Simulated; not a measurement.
Mulliken charges of `[OH][Al]1[CH2][SiH]1O` from PBE/def2-TZVPP (PBE0-D4/def2-TZVP geometry).

```csv
atom,x (Å),y (Å),z (Å),charge (e)
O1,-2.993,0.124,0.508,-0.334
Al2,-1.340,-0.062,0.212,0.269
C3,0.075,0.912,-0.712,-0.317
Si4,0.901,-0.630,0.018,0.267
O5,2.260,-0.500,0.949,-0.349
H6,-3.490,-0.394,1.140,0.179
H7,0.143,1.724,0.038,0.117
H8,0.314,1.324,-1.692,0.083
H9,1.165,-1.610,-1.081,-0.098
H10,3.048,-0.939,0.624,0.183
```

By hand: the dipole of these point charges (1 e Å = 4.8032 D).

Σ q r = (-0.071, -0.114, 0.075) e Å, of length 0.154 e Å = 0.74 D.

How does the dipole of the full density compare? (Estimate.)

The calculation gave: (0.006, -0.180, 0.016) e Å, 0.87 D; the point charges give 0.85 times that, at 40° from its direction.

Point charges leave out the atoms' own dipoles, such as those of lone pairs, and Mulliken's split depends on the basis, so the two needn't agree.

Wall times of runs on this molecule (10 atoms): PBE0-D4/def2-TZVPP single point, 1.5 s; PBE0-D4/def2-TZVP relaxation, 18 s; PBE0-D4/def2-TZVP vibrational analysis, 73 s. They ran on 4 threads of Intel Xeon 6975P-C. The hosts were shared, and the program was a development build.
